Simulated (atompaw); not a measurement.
**Cutoff test, carbon, PAW (atompaw)**

```json
{
 "Element": "carbon",
 "Generator": "atompaw 4.2.0.5",
 "Type": "PAW",
 "Functional": "PBE",
 "Relativity": "scalar-relativistic",
 "Frozen core": "[He]",
 "Valence charge": "4",
 "Reference configuration": "2s2 2p2",
 "Partial waves": "2s (bound); 2s channel at 0.65 Ry; 2p (bound); 2p channel at 0.2 Ry; 3d channel at 0.05 Ry",
 "Local potential": "ultrasoft scheme with l = 3 at 0 Ry, radius 2.35 bohr",
 "Core correction": "smooth core density matched at 2.55 bohr",
 "Augmentation charge": "besselshape compensation charge, radius 2.25 bohr; PAW radius 2.70 bohr; waves and projectors: bloechl"
}
```

The pseudo-atom Hamiltonian at the reference potential is diagonalised in spherical Bessel functions j_l(qr) that vanish at 20 bohr, with q² up to the cutoff. All-electron valence levels (Ry): 2s -1.0107, 2p -0.3885.

Question: How do the lowest levels (Ry) of each channel move with the cutoff, and are there ghosts?

Answer:

| cutoff (Ry) | s #1 | p #1 | d #1 | f #1 | f #2 | Σ f·Δε (mRy) |
| --- | --- | --- | --- | --- | --- | --- |
| 8 | -1.0086 | -0.3619 | 0.0725 | 0.1168 | 0.2520 | 57.2 |
| 10 | -1.0102 | -0.3777 | 0.0725 | 0.1168 | 0.2520 | 22.4 |
| 12 | -1.0106 | -0.3847 | 0.0725 | 0.1168 | 0.2520 | 7.7 |
| 15 | -1.0107 | -0.3878 | 0.0725 | 0.1168 | 0.2520 | 1.3 |
| 18 | -1.0107 | -0.3883 | 0.0725 | 0.1168 | 0.2520 | 0.3 |
| 21 | -1.0107 | -0.3884 | 0.0725 | 0.1168 | 0.2520 | 0.1 |
| 25 | -1.0107 | -0.3885 | 0.0725 | 0.1168 | 0.2520 | 0.0 |
| 400 | -1.0107 | -0.3885 | 0.0725 | 0.1168 | 0.2520 | 0.0 |

Result: no extra level below or beside the all-electron valence levels (s, p, d, f tested); 10 mRy is reached at 12 Ry and 1 mRy at 18 Ry.

Time and hardware: the atompaw run behind this took 2.1 s of wall time on one thread (processor not recorded).
